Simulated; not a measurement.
Question: All-electron atom: the californium ion Cf+ in [Xe] 4f14 5d10 5f10 6s1.75 6p6 7s1.25 (fractional occupations, a model configuration). All-electron calculation, scalar-relativistic Kohn-Sham, LDA (Slater exchange, Perdew-Wang correlation), spin-polarised, spherical densities, finite nucleus; open shells are filled with parallel spins first (spin-orbit coupling, left out, can overturn this in heavy ions); Fermi nuclear charge, rms radius 5.84 fm (estimated from 0.836 A^(1/3) + 0.57 fm). Program: a radial shooting solver on a logarithmic mesh with Libxc functionals. Some entries of the table are withheld. Estimate them.

orbital,occ.,eigenvalue (eV),<r> (bohr)
1s up,1,-135396.4,0.01241
1s down,1,-135396.3,0.01241
2s up,1,-25958.03,0.05202
2s down,1,-25957.98,0.05202
2p up,3,-21071.34,0.04936
2p down,3,-21071.29,0.04936
3s up,1,-6690.325,0.1344
3s down,1,-6689.811,0.1344
3p up,3,-5353.431,0.1401
3p down,3,-5352.894,0.1401
3d up,5,-4300.688,0.1279
3d down,5,-4300.248,0.1278
4s up,1,-1770.280,0.2891
4s down,1,-1769.888,0.2891
4p up,3,-1334.515,0.3142
4p down,3,-1334.147,0.3142
4d up,5,-934.0950,0.3249
4d down,5,-933.6897,0.3248
4f up,7,-523.7206,0.3157
4f down,7,-523.1695,0.3156
5s up,1,-410.1956,0.5894
5s down,1,-408.5735,0.5887
5p up,3,-271.0515,0.6673
5p down,3,-269.0492,0.6663
5d up,5,-135.4892,0.7737
5d down,5,-133.1742,0.7726
6s up,1,-65.2575,1.297
6s down,0.75,-63.0732,1.304
6p up,3,-32.8284,1.639
6p down,3,-31.1781,1.656
5f up,7,-13.1405,(1)
5f down,3,-10.8723,(2)
7s up,1,-10.3224,3.461
7s down,0.25,-9.5762,3.534

Answer: 
(1) 5f up <r> (bohr): 1.172
(2) 5f down <r> (bohr): 1.196

Run time: the run behind this took 0.34 s of wall time on one thread (processor not recorded).
